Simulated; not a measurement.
Values are calculated unless marked as measured or tabulated.
Exchange energies: the exact (Fock) value of the Kohn-Sham orbitals and density-functional approximations, as 100 (|E| - |E exact|)/|E exact|, negative where the magnitude is too small. Species: Ge4+ [Ar] 3d10; Am2+ [Rn] 5f7; Ag [Kr] 4d10 5s1. Level of theory: non-relativistic Kohn-Sham, exchange-only B88, spin-polarised, spherical densities, point nucleus (a radial shooting solver on a logarithmic mesh with Libxc functionals). Every spin shell is full or empty, so the densities are truly spherical. Functionals are evaluated on that one density, not self-consistently.

\begin{tabular}{lrrr}
functional & Ge4+ & Am2+ & Ag \\ \hline
exact (hartree) & -76.3113 & -454.522 & -143.821 \\
LDA & -5.79 & -3.52 & -4.92 \\
B88 & +0.14 & +0.06 & +0.08 \\
PBE & -0.36 & -0.33 & -0.38 \\
revPBE & -0.13 & -0.26 & -0.23 \\
RPBE & -0.05 & -0.23 & -0.17 \\
PW86 & +0.16 & -0.45 & -0.11 \\
OPTX & +0.90 & +2.10 & +1.21 \\
B86b & +0.14 & -0.01 & +0.06 \\
G96 & +0.40 & +0.48 & +0.39 \\
APBE & +0.52 & +0.21 & +0.38 \\
r2SCAN & +0.04 & -0.22 & -0.05 \\
MS2 & -0.34 & -0.67 & -0.52 \\
Tao-Mo & -0.56 & -0.83 & -0.74 \\
TASK & -2.42 & -1.70 & -2.25 \\
\end{tabular}

Run times: 3 timed runs behind this took 0.16 to 0.34 s of wall time each, on one thread (processor not recorded).
